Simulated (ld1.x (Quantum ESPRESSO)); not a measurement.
## thorium, TM: configuration errors across variants

| Property | Result |
| --- | --- |
| Element | Th (Z = 90) |
| Generator | ld1.x (Quantum ESPRESSO) 7.5 |
| Type | norm-conserving Troullier–Martins (Kleinman–Bylander form) |
| Functional | PBE |
| Relativity | scalar-relativistic |
| Frozen core | [Xe] 4f14 5d10 6s2 |
| Valence charge | 10 |
| Reference configuration | 5f0 6p6 6d2 7s2 7p0 |
| Partial waves | 6p (bound): rc 2.15 bohr; 6d (bound): rc 3.90 bohr; 5f (bound, empty): rc 2.00 bohr; 7s (bound): rc 3.70 bohr |
| Local potential | the s channel |
| Core correction | a·sin(br)/r model core inside 1.70 bohr |

All-electron excitation energies from the reference (eV): (1) 5f0 6p6 6d2 7s1 7p0 6.886; (2) 5f0 6p6 6d2 7s0 7p0 19.069; (3) 5f0 6p6 6d1 7s0 7p0 37.887; (4) 5f1 6p6 6d1 7s1 7p0 6.633; (5) 5f1 6p6 6d1 7s2 7p0 0.181; (6) 5f0 6p6 6d0 7s0 7p0 65.037; (7) 5f0 6p6 6d3 7s0 7p0 7.799.

Tests that are not counted but printed errors over 1 eV. “local potential the f channel”: 5f1 6p6 6d1 7s1 7p0 (solver errors, printed error -3.7 eV); 5f1 6p6 6d1 7s2 7p0 (solver errors, printed error -4.8 eV).

2 further variants failed, have other tests or too few solved ones, and are left out.

A true bound ghost makes a file unfit for plane-wave use even where its test errors are small: the radial tests pick states by their node count and pass the ghost by. Where a test does run into it, the solver fails or the error is huge.

Errors AE − PS in meV (a dash: test not solved or not reliable):

| change | (1) | (2) | (3) | (4) | (5) | (6) | (7) | bound ghosts |
| --- | --- | --- | --- | --- | --- | --- | --- | --- |
| base | -6.5 | -34 | -29 | -299 | -217 | -49 | -59 | none |
| wave 6d (bound): rc 3.90 bohr becomes 6d (bound): rc 2.96 bohr | -6.4 | -34 | -29 | -306 | -224 | -43 | -57 | none |
| wave 5f (bound): rc 2.00 bohr becomes 5f (bound): rc 1.52 bohr | -6.5 | -34 | -29 | -353 | -267 | -49 | -59 | none |
| wave 6p (bound): rc 2.15 bohr becomes 6p (bound): rc 3.00 bohr | -6.5 | -34 | -28 | -271 | -189 | -33 | -57 | none |
| core correction a·sin(br)/r model core inside 2.36 bohr | -6.4 | -33 | -30 | -163 | -90 | -52 | -59 | none |
| wave 7s (bound): rc 3.70 bohr becomes 7s (bound): rc 4.28 bohr | -5.2 | -40 | -69 | – | -205 | -141 | -45 | none |
| local potential the f channel | -4.9 | -23 | +29 | – | – | +33 | -54 | s, p |
| wave 6p (bound): rc 2.15 bohr becomes 6p (bound): rc 3.08 bohr | -6.5 | -34 | -27 | -269 | -187 | -30 | -57 | none |

Problem. Give the same row for: local potential all-electron potential smoothed inside 1.60 bohr (lloc = -2).

Solution. -3.1, -25, +18, -176, -90, +45, -53; bound ghosts: s.

Run times: 9 timed runs behind this took 1.8 to 2.3 s of wall time each (median 1.9 s), on one thread (processor not recorded).
